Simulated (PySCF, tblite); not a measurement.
Isomers of C8H15P, one GFN2-xTB conformer each. Single-point energies are computed at PBE0/pcSseg-1 (PySCF, gas phase, no added dispersion term), electronic only.

Question: Rank them by PBE0/pcSseg-1 energy, lowest first (kcal/mol).
A. `[CH2:1]=[CH:2][P:3]([CH2:4][CH2:5][CH3:6])[C:7](=[CH2:8])[CH3:9]` with C1–C2–P3–C4 -143°, C2–P3–C4–C5 172°, P3–C4–C5–C6 178°, C2–P3–C7–C8 125°
B. `[CH2:1]=[CH:2][CH2:3][P:4]([CH3:5])[CH:6]1[CH2:7][CH2:8][CH2:9]1` with C1–C2–C3–P4 -112°, C2–C3–P4–C5 74°, C3–P4–C6–C7 79°, P4–C6–C7–C8 129°, C6–C7–C8–C9 -11°, C7–C8–C9–C6 11°, P4–C6–C9–C8 -129°
C. `C(P(C(C)(C)C)C)#CC`

Answer: A (0.0), B (0.8), C (2.5).

As drawn, the lowest has a C=C bond outside aromatic rings, which the highest lacks; the highest has a C≡C bond, which the lowest lacks. Neighbours under 2.5 kcal/mol apart (C=CP(CCC)C(=C)C and C=CCP(C)C1CCC1; C=CCP(C)C1CCC1 and CC#CP(C)C(C)(C)C) can change places with a better method, another conformer or zero-point energy. GFN2-xTB itself gives, in the same order: 12.1, 0.0, 5.8. GFN2-xTB puts C=CCP(C)C1CCC1 lowest instead; measured from each level's own lowest isomer, the values differ by up to 12.1 kcal/mol (C=CP(CCC)C(=C)C: 12.1 against 0.0).

Q: Which frontier levels, dipoles and rotational constants go with these structures?

A: 
```tsv
SMILES	HOMO (eV, PBE0/pcSseg-1)	LUMO (eV)	dipole (D)	A, B, C (MHz)
C=CP(CCC)C(=C)C	-6.36	-0.09	1.41	1833, 896.4, 745.1
C=CCP(C)C1CCC1	-6.56	0.30	1.21	3190, 708.4, 627.0
CC#CP(C)C(C)(C)C	-6.30	0.51	1.61	1980, 881.6, 750.2
```

Q: What happens when harmonic zero-point energies from GFN2-xTB frequencies are added?

A: 
| SMILES | ZPE (kcal/mol) | electronic (kcal/mol) | with ZPE (kcal/mol) |
| --- | --- | --- | --- |
| C=CP(CCC)C(=C)C | 128.4 | 0.0 | 0.0 |
| C=CCP(C)C1CCC1 | 129.4 | 0.8 | 1.9 |
| CC#CP(C)C(C)(C)C | 128.1 | 2.5 | 2.2 |

The zero-point energies span 1.3 kcal/mol. The order is unchanged.

Wall time of the runs with 24 atoms in the input: PBE0/pcSseg-1 NMR shielding in PySCF (3 runs), 50 s to 1.9 min each. They ran on one thread of various Arm Neoverse processors. Each time covers all that its run computed. The hosts were shared with other jobs, which can slow a run.
